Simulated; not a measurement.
Results of a calculation; reference values are marked as such.
Kinetic energies: the exact non-interacting value of the Kohn-Sham orbitals and orbital-free approximations, in hartree. Species: Ne [Ne]; Tl13+ [Xe] 4f14; Re [Xe] 4f14 5d5 6s2; No2+ [Rn] 5f14. Code: a radial shooting solver on a logarithmic mesh with Libxc functionals. Model: non-relativistic Kohn-Sham, r2SCAN, spin-polarised, spherical densities, point nucleus; meta-GGA in the generalised Kohn-Sham scheme. Every spin shell is full or empty, so the densities are truly spherical. Functionals are evaluated on that one density, not self-consistently.

| functional | Ne | Tl13+ | Re | No2+ |
|---|---|---|---|---|
| exact | 128.640 | 18911.7 | 15784.7 | 32788.6 |
| Thomas-Fermi | 117.73 | 18039 | 15036 | 31395 |
| TF + vW | 208.16 | 24735 | 20754 | 42090 |
| TF + vW/9 | 127.78 | 18783 | 15672 | 32583 |
| TF + vW/5 | 135.81 | 19378 | 16180 | 33534 |
| LC94 | 128.51 | 18915 | 15784 | 32804 |
| APBEK | 128.69 | 18920 | 15788 | 32809 |
| Perdew 92 | 127.79 | 18784 | 15673 | 32585 |
| Thakkar | 128.46 | 18764 | 15661 | 32517 |
| Pearson | 125.45 | 18753 | 15646 | 32541 |
| PG1 | 167.45 | 21260 | 17791 | 36498 |
| DePristo-Kress | 128.19 | 18874 | 15750 | 32727 |
| Ernzerhof | 128.94 | 18823 | 15706 | 32643 |

Time and hardware: 4 timed runs behind this took 0.12 to 0.35 s of wall time each, on one thread (processor not recorded).
